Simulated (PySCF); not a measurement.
## Heavy-atom effects in SMILES [CH3][Cd][CH3], C2H6Cd

Geometry:
```json
{"atom": "Cd1", "x (Å)": "0.023", "y (Å)": "0.018", "z (Å)": "0.000"}
{"atom": "C2", "x (Å)": "-0.002", "y (Å)": "-0.014", "z (Å)": "2.213"}
{"atom": "H3", "x (Å)": "-0.438", "y (Å)": "0.902", "z (Å)": "2.613"}
{"atom": "H4", "x (Å)": "1.005", "y (Å)": "-0.110", "z (Å)": "2.618"}
{"atom": "H5", "x (Å)": "-0.593", "y (Å)": "-0.855", "z (Å)": "2.579"}
{"atom": "C6", "x (Å)": "0.005", "y (Å)": "0.017", "z (Å)": "-2.212"}
{"atom": "H7", "x (Å)": "-1.018", "y (Å)": "0.016", "z (Å)": "-2.590"}
{"atom": "H8", "x (Å)": "0.508", "y (Å)": "-0.867", "z (Å)": "-2.605"}
{"atom": "H9", "x (Å)": "0.510", "y (Å)": "0.895", "z (Å)": "-2.614"}
```

Level of theory for the GIAO shieldings: PBE/x2c-SVPall-2c (x2c-SVPall-2c with s functions decontracted on Cd), IEF-PCM dichloromethane, finite nuclei, GFN2-xTB geometry (PySCF 2.14 with density-fitted X2C routines). The geometry comes from tight binding, so the shape of the complex may be an artefact.

Equivalent atoms are averaged.

Isotropic shieldings, SFX2C-1e:
```
            atoms  σ (ppm)
              Cd1     3250
            C2/C6    195.0
H3/H4/H5/H7/H8/H9    31.81
```

**Question.** Give the shieldings of the two-component calculation and the changes.

**Answer.** 
| atoms | place against the nearest atom past Zn | spin change | σ, full (ppm) |
| --- | --- | --- | --- |
| Cd1 | itself | +680 | 3930 |
| C2/C6 | bonded | -10.7 | 184.3 |
| H3/H4/H5/H7/H8/H9 | 2 bonds away | -0.03 | 31.78 |

Spin change: spin–orbit X2C less spin-free X2C; at a heavy nucleus it also holds the spin-dependent field terms, which shield all compounds of the element alike (a few ppm at F already). Among H and C the largest spin change is at C2/C6 (bonded): deshielded by 10.7 ppm, so its chemical shift rises against a spin-free estimate.

**Question.** How much does spin–orbit coupling lower the total energy, and what happens to the HOMO–LUMO gap?

**Answer.** With screened-nuclear spin–orbit coupling the energy falls by 16.4 eV, nearly all of it in the cores of the heavy atoms; the gap stays at 5.01 eV.

Run times: of two timed runs behind this (inputs of 9 atoms), the shorter needed 7.1 s of wall time and the longer 16 s, on one thread of Intel Xeon 6975P-C. The hosts were shared with other jobs, which can slow a run.
